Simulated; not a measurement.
Cu2(O2CCF3)4(NCMe)2 (C₁₂H₆Cu₂F₁₂N₂O₈) was relaxed with PBE-D4 (def2-SVP) in these states: neutral singlet, neutral triplet. The geometries follow in no particular order.

Single mean-field runs in def2-SVP are fitted with def2-universal-jkfit.

A:

```xyz
42

Cu    1.133   -0.824    0.145
N     2.975   -1.716   -0.600
C     3.717   -1.233   -1.365
C     4.572   -0.550   -2.317
Cu   -0.959    0.674    0.775
N    -2.890    1.654    1.017
C    -3.867    1.412    0.422
C    -5.023    1.038   -0.370
O     0.018   -1.471   -1.409
C    -1.218   -1.225   -1.404
C    -2.019   -1.899   -2.556
F    -3.329   -1.576   -2.505
F    -1.534   -1.498   -3.746
F    -1.913   -3.236   -2.476
O    -1.886   -0.515   -0.606
O     1.633    0.817   -0.968
C     0.786    1.717   -1.214
C     1.217    2.798   -2.247
F     1.304    3.999   -1.649
F     0.312    2.875   -3.241
F     2.418    2.511   -2.794
O    -0.369    1.877   -0.735
O     0.274   -2.190    1.332
C    -0.675   -1.847    2.089
C    -1.210   -2.947    3.053
F    -0.337   -3.953    3.190
F    -1.467   -2.429    4.266
F    -2.361   -3.443    2.546
O    -1.285   -0.745    2.157
O     1.968    0.053    1.745
C     1.430    1.069    2.267
C     2.270    1.735    3.396
F     1.756    2.914    3.767
F     3.535    1.931    2.976
F     2.297    0.919    4.469
O     0.313    1.598    2.017
H     4.688   -1.147   -3.242
H     4.092    0.420   -2.564
H     5.572   -0.359   -1.880
H    -5.835    0.654    0.278
H    -5.399    1.903   -0.950
H    -4.706    0.237   -1.070
```

B:

```csv
atom,x (Å),y (Å),z (Å)
Cu1,-0.5095,0.2559,-1.3162
N2,-2.0720,0.9052,-2.6731
C3,-2.8797,1.7242,-2.4603
C4,-3.8363,2.7541,-2.1022
Cu5,1.2387,-0.1807,0.6938
N6,2.3910,-0.8618,2.4016
C7,2.1265,-1.7619,3.1005
C8,1.7143,-2.8950,3.9067
O9,-1.6910,-1.0405,-0.3077
C10,-1.1552,-1.7903,0.5490
C11,-2.1052,-2.8964,1.1042
F12,-1.5194,-3.6142,2.0845
F13,-3.2190,-2.3345,1.6076
F14,-2.4516,-3.7382,0.1163
O15,0.0117,-1.7880,1.0188
O16,-1.1473,1.7326,-0.0476
C17,-0.8623,1.6727,1.1761
C18,-1.6313,2.6698,2.0973
F19,-0.7785,3.5947,2.5712
F20,-2.1826,2.0152,3.1338
F21,-2.6174,3.3062,1.4323
O22,-0.0389,0.9432,1.7871
O23,0.4408,-1.2860,-2.1809
C24,1.5674,-1.6275,-1.7380
C25,2.3032,-2.7291,-2.5677
F26,1.8284,-2.8116,-3.8160
F27,3.6209,-2.4825,-2.6249
F28,2.1125,-3.9170,-1.9534
O29,2.1906,-1.2646,-0.7056
O30,0.9318,1.4997,-1.9599
C31,1.8286,1.8788,-1.1606
C32,2.7301,3.0202,-1.7334
F33,3.5711,3.5046,-0.8123
F34,1.9598,4.0284,-2.1823
F35,3.4505,2.5349,-2.7624
O36,2.1196,1.4828,-0.0033
H37,-4.8719,2.3636,-2.1491
H38,-3.6133,3.0771,-1.0643
H39,-3.7467,3.6253,-2.7807
H40,2.4704,-3.7034,3.8624
H41,1.5668,-2.5945,4.9627
H42,0.7548,-3.2717,3.4956
```

Task: Judge from the bond lengths which geometry belongs to which state (an estimate).

Result: A is the neutral triplet (Cu1–Cu5 2.648 Å, Cu1–N2 2.179 Å, Cu5–N6 2.179 Å); B is the neutral singlet (Cu1–Cu5 2.699 Å, Cu1–N2 2.169 Å, Cu5–N6 2.170 Å).

A triplet lies near this restricted singlet, and broken spin symmetry wasn't tried. At PBE0-D4/def2-SVP a triplet lies 1.54 eV below the neutral singlet.

Of two timed runs behind this (PBE-D4/def2-SVP relaxation; inputs of 42 atoms), the shorter needed 37 s of wall time and the longer 2.5 min, on one NVIDIA H100 GPU, with 2 threads of AMD EPYC 7R13. Launch command: `dft run in.yaml --threads 2 --pin off --events-out ev --progress --plain --max-ram 32768MiB --backend cuda --devices 0, --max-vram 18GiB`. The hosts and some GPUs were shared with other jobs. The program was a development build.
